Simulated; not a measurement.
The same path of CH8GeOSSi (13 atoms, charge 0, multiplicity 1) was run twice with different band settings. The coordinate that changes most is the dihedral H6–O1–Si2–H7.

All numbers below come from RKS revPBE-D4/def2-SVP.

Relaxed end points:

```xyz
13
Properties=species:S:1:pos:R:3
O -2.639 -0.668 0.181
Si -1.276 0.328 0.143
S -1.191 1.251 -1.806
C 0.290 -0.654 0.512
Ge 1.967 0.320 0.073
H -2.604 -1.359 0.866
H -1.394 1.497 1.082
H -0.974 0.071 -2.453
H 0.285 -1.602 -0.066
H 0.318 -0.926 1.590
H 2.232 0.244 -1.452
H 1.852 1.804 0.511
H 3.154 -0.340 0.833
```

```xyz
13
Properties=species:S:1:pos:R:3
O -2.424 -0.980 0.452
Si -1.219 0.184 0.257
S -1.281 1.113 -1.707
C 0.408 -0.694 0.552
Ge 2.008 0.366 0.044
H -3.322 -0.657 0.255
H -1.404 1.361 1.176
H -0.955 -0.037 -2.363
H 0.418 -1.644 -0.024
H 0.482 -0.965 1.626
H 2.206 0.317 -1.492
H 1.842 1.840 0.499
H 3.261 -0.239 0.741
```

Common settings: spring 5.0 eV/Å²; optimiser quadratic models (default); start path through a guess of the saddle point; force threshold 0.05 eV/Å; iteration limit 60; end points relaxed.

| run | movable images | climbing image |
| --- | --- | --- |
| 1 | 5 | yes |
| 2 | 8 | no |

(1) What does each run give, and how far can it be trusted?

Results:

(1) Run 1: converged after 11 iterations, highest image 0.006 eV above the first end. The top lies less than 8 meV above the higher end, about what the thresholds resolve: that end is a shoulder or a very shallow well. A vibrational analysis at the climbing image gives one clearly imaginary mode, 128i cm⁻¹: a first-order saddle point.
Run 2: converged after 10 iterations, highest image 0.006 eV above the first end. The top lies less than 8 meV above the higher end, about what the thresholds resolve: that end is a shoulder or a very shallow well. No image climbed, so the highest image needn't sit at the top of the path.

Wall-clock times: revPBE-D4/def2-SVP relaxation (2 runs, 13 atoms), 1.8 to 2.6 min each; revPBE-D4/def2-SVP vibrational analysis, 4.1 min; revPBE-D4/def2-SVP path search (2 runs, 13 atoms), 5.5 to 7.9 min each. They ran on 2 threads of Arm Neoverse N1. Launch command: `dft run input.yaml --threads 2 --pin off --max-ram 3072MiB --backend cpu --events-out ev --progress --plain --runs-dir out`. This isn't a like-for-like benchmark. The hosts were shared, so the times are rough. The program was a development build.
